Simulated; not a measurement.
`C=C[Si](N)(O)Cl` + `[CH3][AlH][Cl]` → `C=C[CH2][AlH][Cl]` + `N[SiH](O)Cl`  (formal exchange of groups at a C–Si bond)

Gas-phase electronic energies from the program, PBE0-D4/def2-TZVP geometries. CBS: MP2 limit from def2 TZ/QZ plus the TZ coupled-cluster correction, frozen cores. Functionals use def2-TZVPP. B3LYP here is the variant with VWN-RPA as its local correlation; programs differ in this. Each species was taken in one conformer, which may not be the lowest.

```
             level  ΔE (kcal/mol)  difference from CCSD(T)/CBS
            PBE-D4            6.6                         -2.5
         r2SCAN-D4            6.6                         -2.5
           PBE0-D4            6.8                         -2.3
          B3LYP-D4            9.9                          0.8
           ωB97X-V            8.4                         -0.7
           ωB97M-V            8.5                         -0.6
            B2PLYP            9.4                          0.3
               PBE            6.6                         -2.5
            r2SCAN            6.5                         -2.6
              PBE0            6.7                         -2.4
             B3LYP            9.9                          0.8
     HF/def2-TZVPP           12.1                          3.0
    MP2/def2-TZVPP            7.9                         -1.2
SCS-MP2/def2-TZVPP            8.9                         -0.2
   CCSD/def2-TZVPP            9.9                          0.8
CCSD(T)/def2-TZVPP            9.2                          0.1
     HF/def2-QZVPP           12.1                          3.0
    MP2/def2-QZVPP            7.8                         -1.3
SCS-MP2/def2-QZVPP            9.0                         -0.1
      HF/CBS(def2)           12.0                          2.9
     MP2/CBS(def2)            7.8                         -1.3
    CCSD/CBS(def2)            9.8                          0.7
       CCSD(T)/CBS            9.1                            0
```

Largest T1 diagnostic among the species: 0.011.

In def2-TZVPP, CCSD(T) changes the Hartree–Fock value by −2.9 kcal/mol (the triples alone add −0.7 kcal/mol) and MP2 changes it by −4.2 kcal/mol.

CCSD(T)/CBS has its own doubt, a few kJ/mol and more with outer-core shells, so smaller differences from it don't rank the levels.

Wall-clock times of runs on species here (7 to 12 atoms): PBE0-D4/def2-TZVPP single point (4 runs), 2.3 to 4.1 s each on 2 to 4 threads, plus one NVIDIA H100 GPU for one of the runs; r2SCAN-D4/def2-TZVPP single point (4 runs), 3.2 to 7 s each on 2 to 4 threads, plus one NVIDIA H100 GPU for one of the runs; MP2/def2-QZVPP single point (4 runs), 4.1 to 24 s each on 2 to 4 threads, plus one NVIDIA H100 GPU for one of the runs; PBE0-D4/def2-TZVP vibrational analysis (3 runs), 58 s to 2.5 min each on 2 to 4 threads. They ran on AMD EPYC 7B13 or AMD EPYC 7R13 (where recorded). Some hosts and some GPUs were shared with other jobs. The program was a development build.
